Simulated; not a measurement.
`C=[N][GeH]([F])[Cl]` + NH₃ → `[NH2][GeH]([F])[Cl]` + `C=N` at 600 K and 1 bar (ligand exchange at a Ge–N bond).

Computed with an electronic-structure code on PBE0-D4/def2-TZVP structures; ΔE is electronic, products minus reactants. CCSD(T)/CBS adds triple-zeta CCSD(T) − MP2 to the extrapolated MP2 energy (def2 sets, frozen cores). This one scheme is used for every species. For Ge outer-core shells are correlated without core-valence functions, which leaves a few kJ/mol of doubt a bond. Scalar relativity is left out up to krypton. Each species was taken in one conformer, which may not be the lowest.

```json
{"species": "`C=[N][GeH]([F])[Cl]`", "CCSD(T)/CBS energy (Eh)": "-2730.30204", "H − E (kJ/mol)": "167.2", "S (J/(mol·K))": "428.4"}
{"species": "NH₃", "CCSD(T)/CBS energy (Eh)": "-56.50880", "H − E (kJ/mol)": "112.4", "S (J/(mol·K))": "219.5"}
{"species": "`[NH2][GeH]([F])[Cl]`", "CCSD(T)/CBS energy (Eh)": "-2692.28962", "H − E (kJ/mol)": "149.4", "S (J/(mol·K))": "403.5"}
{"species": "`C=N`", "CCSD(T)/CBS energy (Eh)": "-94.52360", "H − E (kJ/mol)": "129.6", "S (J/(mol·K))": "259.4"}
```

H − E and S are ideal-gas, rigid-rotor, harmonic terms from PBE0-D4/def2-TZVP, for one conformer and one mirror image of each species. 1 Eh = 2625.50 kJ/mol, R = 8.31446 J/(mol·K).

Task: By hand: ΔE, ΔH, ΔS and ΔG.

Result: ΔE = (-2692.28962) + (-94.52360) − (-2730.30204) − (-56.50880) = -0.00238 Eh = -6.2 kJ/mol. Δ(H − E) = 149.4 + 129.6 − 167.2 − 112.4 = -0.6, so ΔH = -6.8 kJ/mol. ΔS = 403.5 + 259.4 − 428.4 − 219.5 = 15.0 J/(mol·K). ΔG = -6.8 − 600 × (15.0)/1000 = -15.8 kJ/mol.

Task: By hand: the equilibrium constant, and the temperature at which ΔG would vanish if ΔH and ΔS stayed fixed.

Result: log₁₀ K = −ΔG/(RT ln 10) = 1.4. ΔH and −TΔS have one sign here, so there is no such temperature.

TΔS isn't small against ΔH here. A doubt of 5 kJ/mol in ΔE shifts log₁₀ K by 0.4 here. Other conformers and mirror images would add mixing entropy, several J/(mol·K) or more a flexible species. These are equilibria of isolated gas molecules and say nothing of rates. Largest T1 diagnostic: 0.012 (customary marks: 0.02 for closed shells, 0.045 for open ones).

Wall times of runs on species here (4 to 8 atoms): PBE0-D4/def2-TZVP relaxation (4 runs), 2.4 s to 1.7 min each; PBE0-D4/def2-TZVP vibrational analysis (4 runs), 7.5 s to 4.4 min each. They ran on 2 to 4 threads of AMD EPYC 7R13 or Intel Xeon 6975P-C (where recorded). Some hosts were shared, and the program was a development build.
